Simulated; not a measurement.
A set of 12 reactions (group exchange), with CCSD(T)/CBS values in kJ/mol:

```csv
reaction,ΔE
`[NH2][AlH2]` + `CN/C=C/C=O` → `O=C/C=[CH]/[AlH2]` + `CNN`,250.2
`C#C[TeH]` + `F[SiH3]` → `F[SiH2][TeH]` + `C#C`,-86.4
`C[Se]C(O)F` + `CO[SiH2]F` → `CO[SiH](F)[Se]C` + `OCF`,-109.8
`C[BH][InH2]` + `C[SiH3]` → `CB[SiH2]C` + `[InH3]`,14.8
`F[Si](F)(Cl)Cl` + `C/N=C(/O)C#N` → `N#C[Si](F)(F)Cl` + `C/N=C(/O)Cl`,94.9
`[NH2][Sn]([F])([Cl])[Cl]` + SiH₄ → `[F][Sn]([SiH3])([Cl])[Cl]` + NH₃,-39.9
`[SiH3]NC=S` + `C[CH2][SbH][OH]` → `[OH][SbH][SiH3]` + `CCNC=S`,54.7
`C[O][AlH][F]` + `OC1=NC1` → `C[O][Al]([OH])[F]` + `C1=NC1`,-168.6
`BC(=N)CF` + `[SiH3][GaH2]` → `[BH2][GaH][SiH3]` + `N=CCF`,-3.3
`F[CH]([GeH3])Br` + CH₄ → `C[CH]([GeH3])Br` + H–F,-64.0
`[SiH3][GeH2][GaH2]` + `CC[SiH2]F` → `CC([SiH3])[SiH2]F` + `[GaH2][GeH3]`,27.5
`O[Si](O)(Br)Br` + SiH₄ → `O[Si](O)([SiH3])Br` + HBr,96.7
```

Program: an electronic-structure code. Geometries: PBE0-D4/def2-TZVP. ΔE: electronic, gas phase. CCSD(T)/CBS is the MP2 limit (def2-TZVPP, def2-QZVPP) plus CCSD(T) − MP2 in def2-TZVPP, frozen cores. This one scheme is used for every species. Double bonds are as drawn, so ΔE can hold a change between cis and trans. Functionals use def2-TZVPP. B3LYP here is the variant with VWN-RPA as its local correlation; programs differ in this. Elements past krypton have def2 core potentials. For Br, Ga, Ge, In, Sb, Se, Sn, Te outer-core shells are correlated without core-valence functions, which leaves a few kJ/mol of doubt a bond. Scalar relativity is left out up to krypton. Each species was taken in one conformer, which may not be the lowest.

Give the mean, mean absolute and largest difference (level minus CCSD(T)/CBS, kJ/mol) for: r2SCAN-D4, PBE0-D4, B3LYP-D4, ωB97X-V, ωB97M-V, B2PLYP, PBE, PBE0, HF/def2-TZVPP, MP2/def2-TZVPP, CCSD(T)/def2-TZVPP, SCS-MP2/def2-QZVPP, HF/CBS(def2), CCSD/CBS(def2). (Estimate.)

The calculation gave: 
```json
{"level": "r2SCAN-D4", "mean": "3.6", "mean absolute": "8.4", "largest": "25.7"}
{"level": "PBE0-D4", "mean": "0.1", "mean absolute": "9.5", "largest": "24.6"}
{"level": "B3LYP-D4", "mean": "3.0", "mean absolute": "7.6", "largest": "23.1"}
{"level": "ωB97X-V", "mean": "2.2", "mean absolute": "6.3", "largest": "19.7"}
{"level": "ωB97M-V", "mean": "2.5", "mean absolute": "5.4", "largest": "17.2"}
{"level": "B2PLYP", "mean": "4.4", "mean absolute": "5.4", "largest": "18.8"}
{"level": "PBE", "mean": "2.3", "mean absolute": "12.9", "largest": "32.4"}
{"level": "PBE0", "mean": "1.2", "mean absolute": "9.7", "largest": "25.0"}
{"level": "HF/def2-TZVPP", "mean": "5.0", "mean absolute": "7.1", "largest": "23.4"}
{"level": "MP2/def2-TZVPP", "mean": "3.4", "mean absolute": "5.3", "largest": "13.0"}
{"level": "CCSD(T)/def2-TZVPP", "mean": "1.6", "mean absolute": "3.4", "largest": "7.0"}
{"level": "SCS-MP2/def2-QZVPP", "mean": "3.3", "mean absolute": "4.6", "largest": "8.0"}
{"level": "HF/CBS(def2)", "mean": "5.3", "mean absolute": "7.2", "largest": "23.6"}
{"level": "CCSD/CBS(def2)", "mean": "-0.2", "mean absolute": "0.9", "largest": "-2.7"}
```

The largest T1 diagnostic in the set is 0.017, for `[SiH3]NC=S` (customary mark 0.02).

CCSD(T)/CBS is a level of theory with its own doubt, and the functionals carry their triple-zeta basis error, so these figures describe this set and don't rank the functionals.

Wall-clock times of runs on species here (2 to 14 atoms): PBE0-D4/def2-TZVPP single point (47 runs), 0.15 to 6.5 s each on 2 to 4 threads, plus one NVIDIA H100 GPU for one of the runs; r2SCAN-D4/def2-TZVPP single point (47 runs), 0.5 to 8 s each on 2 to 4 threads, plus one NVIDIA H100 GPU for one of the runs; B97M-V/def2-TZVPP single point (38 runs), 0.45 to 16 s each on 2 to 4 threads; CCSD(T)/def2-QZVPP single point (12 runs), 0.75 to 77 s each on 2 threads, plus one NVIDIA H100 GPU for 3 of the runs; PBE0-D4/def2-TZVP relaxation (47 runs), 0.76 s to 2.3 min each on 2 to 4 threads, plus one NVIDIA H100 GPU for 5 of the runs; PBE0-D4/def2-TZVP vibrational analysis (38 runs), 1.2 s to 4 min each on 2 to 4 threads, plus one NVIDIA H100 GPU for 3 of the runs. They ran on various AMD EPYC, Arm Neoverse and Intel Xeon processors (where recorded). Some hosts and some GPUs were shared, so the times are rough. The program was a development build.
